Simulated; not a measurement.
Values are calculated unless marked as measured or tabulated.
Neutral copernicium, configuration [Rn] 5f14 6d10 7s2 (a chosen configuration; the ground configuration is not known). Code: a radial shooting solver on a logarithmic mesh with Libxc functionals. Model: Dirac Kohn-Sham, HCTH/407, spin-unpolarised, spherical densities, finite nucleus; Fermi nuclear charge, rms radius 6.07 fm (estimated from 0.836 A^(1/3) + 0.57 fm).

X-ray form factor f0, the Fourier transform of the density (f0(0) = 112):

sin(theta)/lambda (1/angstrom),f0 (electrons)
0.05,110.609
0.1,106.882
0.15,101.802
0.2,96.269
0.25,90.828
0.3,85.721
0.4,76.703
0.5,69.095
0.6,62.616
0.8,52.317
1,44.740
1.25,37.905
1.5,32.828
2,25.045

The run behind this took 0.22 s of wall time on one thread (processor not recorded).
